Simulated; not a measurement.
All-electron atom: the lawrencium ion Lr3+ in [Rn] 5f14 (the NIST ground configuration). Method: Dirac Kohn-Sham, PBEsol, spin-unpolarised, spherical densities, finite nucleus; Fermi nuclear charge, rms radius 5.95 fm (estimated from 0.836 A^(1/3) + 0.57 fm); computed with a radial shooting solver on a logarithmic mesh with Libxc functionals.

Normalised radial functions P(r) = r R(r) (large component), r in bohr:

r           6p1/2    6p3/2    6d3/2
0.001696   0.0347   0.0048   0.0001
0.001975   0.0396   0.0063   0.0002
0.002318   0.0455   0.0083   0.0003
0.002698   0.0520   0.0108   0.0004
0.003166   0.0600   0.0142   0.0005
0.003686   0.0687   0.0183   0.0007
0.004291   0.0787   0.0234   0.0010
0.005036   0.0908   0.0303   0.0014
0.005862   0.1037   0.0383   0.0020
0.00688    0.1189   0.0488   0.0029
0.008009   0.1345   0.0607   0.0041
0.009399   0.1519   0.0756   0.0059
0.01094    0.1685   0.0918   0.0083
0.01284    0.1849   0.1107   0.0118
0.01495    0.1977   0.1297   0.0165
0.01754    0.2058   0.1492   0.0231
0.02042    0.2054   0.1654   0.0316
0.02396    0.1929   0.1767   0.0432
0.0279     0.1662   0.1783   0.0573
0.03248    0.1222   0.1671   0.0743
0.03811    0.0564   0.1373   0.0950
0.04437   -0.0223   0.0895   0.1162
0.05207   -0.1147   0.0191   0.1376
0.06062   -0.1986  -0.0612   0.1534
0.07113   -0.2634  -0.1476   0.1599
0.08281   -0.2817  -0.2134   0.1505
0.09718   -0.2368  -0.2429   0.1186
0.1131    -0.1273  -0.2146   0.0651
0.1328     0.0430  -0.1175  -0.0125
0.1546     0.2188   0.0257  -0.0958
0.1799     0.3524   0.1834  -0.1706
0.2111     0.3855   0.3077  -0.2159
0.2458     0.2796   0.3318  -0.2065
0.2885     0.0374   0.2263  -0.1313
0.3358    -0.2475   0.0181  -0.0072
0.3941    -0.4901  -0.2437   0.1468
0.4588    -0.5619  -0.4360   0.2712
0.5384    -0.4137  -0.4849   0.3323
0.6268    -0.0874  -0.3474   0.2965
0.7355     0.3468  -0.0426   0.1608
0.8562     0.7227   0.3145  -0.0346
1.005      0.9774   0.6554  -0.2667
1.17       1.0473   0.8707  -0.4718
1.362      0.9667   0.9479  -0.6314
1.598      0.7761   0.8900  -0.7311
1.86       0.5580   0.7411  -0.7544
2.183      0.3459   0.5397  -0.7082
2.542      0.1923   0.3536  -0.6116
2.983      0.0889   0.1979  -0.4781
3.472      0.0362   0.0986  -0.3430
4.075      0.0115   0.0397  -0.2139
4.744      0.0031   0.0137  -0.1193
5.567      0.0006   0.0035  -0.0549
6.48       0.0001   0.0008  -0.0220
7.605      0.0000   0.0001  -0.0068
8.853      0.0000   0.0000  -0.0018

6p1/2: eigenvalue -70.072 eV, 4 radial nodes at r = 0.0426, 0.128, 0.294, 0.648 bohr, <r> = 1.30 bohr, 90 % of the charge inside 1.86 bohr. 6p3/2: eigenvalue -51.294 eV, 4 radial nodes at r = 0.0541, 0.151, 0.340, 0.749 bohr, <r> = 1.56 bohr, 90 % of the charge inside 2.25 bohr. 6d3/2 (empty): eigenvalue -24.365 eV, 3 radial nodes at r = 0.130, 0.338, 0.835 bohr, <r> = 2.19 bohr, 90 % of the charge inside 3.27 bohr.

Timing: the run behind this took 0.2 s on one thread (processor not recorded).
